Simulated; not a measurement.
Results of a calculation; reference values are marked as such.
Species: Fr. Configuration: [Rn] 5f1 (not the ground configuration). Level of theory: Dirac Kohn-Sham, PBE, spin-unpolarised, spherical densities, point nucleus; open shells fill j = l - 1/2 first (a radial shooting solver on a logarithmic mesh with Libxc functionals).

Unscreened Slater integrals over Kohn-Sham orbitals (cm^-1). Large and small components are both included. Empty in this configuration: 5f7/2.

integral,value
"F0(5f5/2,5f5/2)",11562
"F2(5f5/2,5f5/2)",6720.5
"F4(5f5/2,5f5/2)",4585.9
"F0(5f5/2,6p3/2)",14201
"F2(5f5/2,6p3/2)",578.19
"G2(5f5/2,6p3/2)",60.171
"G4(5f5/2,6p3/2)",38.453
"F0(5f5/2,6p1/2)",14205
"G2(5f5/2,6p1/2)",45.458
"F0(5f5/2,6s1/2)",14208
"G3(5f5/2,6s1/2)",26.361
"F0(5f5/2,5f7/2)",11561
"F2(5f5/2,5f7/2)",6721.0
"F4(5f5/2,5f7/2)",4586.4
"G2(5f5/2,5f7/2)",6720.9
"G4(5f5/2,5f7/2)",4586.4
"G6(5f5/2,5f7/2)",3433.2
"F0(6p3/2,6p3/2)",85171
"F2(6p3/2,6p3/2)",46224
"F0(6p3/2,6p1/2)",90255
"G2(6p3/2,6p1/2)",46928
"F0(6p3/2,6s1/2)",95244
"G1(6p3/2,6s1/2)",55832
"F0(6p3/2,5f7/2)",14193
"F2(6p3/2,5f7/2)",575.11
"G2(6p3/2,5f7/2)",57.920
"G4(6p3/2,5f7/2)",36.996
"F0(6p1/2,6p1/2)",96745
"F0(6p1/2,6s1/2)",103350
"G1(6p1/2,6s1/2)",69744
"F0(6p1/2,5f7/2)",14197
"G4(6p1/2,5f7/2)",27.792
"F0(6s1/2,6s1/2)",111920
"F0(6s1/2,5f7/2)",14200
"G3(6s1/2,5f7/2)",24.740
"F0(5f7/2,5f7/2)",11560
"F2(5f7/2,5f7/2)",6721.4
"F4(5f7/2,5f7/2)",4586.9
"F6(5f7/2,5f7/2)",3433.6

Timing: the run behind this took 0.27 s on one thread (processor not recorded).
